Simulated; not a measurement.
Input:

```yaml
crystal:
  periodic: [false, false, false]
  atoms:
    - { symbol: Si, position_ang: [0.0, 0.0, 0.0] }
    - { symbol: Cl, position_ang: [0.0, 0.0, 2.48] }
    - { symbol: F, position_ang: [1.4994, 0.0, -0.5295] }
    - { symbol: F, position_ang: [-0.7489, 1.2974, -0.5295] }
    - { symbol: H, position_ang: [-0.6877, -1.1914, -0.4862] }
    - { symbol: P, position_ang: [-2.3535, 0.0075, 0.782] }
    - { symbol: H, position_ang: [-3.1224, -0.8763, -0.0205] }
    - { symbol: H, position_ang: [-2.4045, -0.418, 2.1358] }
    - { symbol: H, position_ang: [-1.4142, 0.0045, 2.0145] }
basis:
  gaussian: { orbitals: cc-pVDZ }
hamiltonian:
  xc: r2scan
relax:
  f_tol: 0.15
  max_steps: 25
  restrain:
    - { distance: [0, 5], at: 2.18, k: 30.0 }
    - { distance: [8, 1], at: 1.37, k: 30.0 }
    - { distance: [0, 1], at: 3.33, k: 30.0 }
    - { distance: [8, 5], at: 2.62, k: 30.0 }
```

Launched with:

```bash
$ dft run input.yaml --threads 4 --pin off --max-ram 5120MiB --backend cpu --events-out ev --progress --plain --runs-dir out
```

Hardware: 4 threads of Arm Neoverse V2, with other jobs on the host.

Roughly how long does this run take, and how much memory?

55 s, with a peak of 0.19 GiB, for 23 ionic steps.
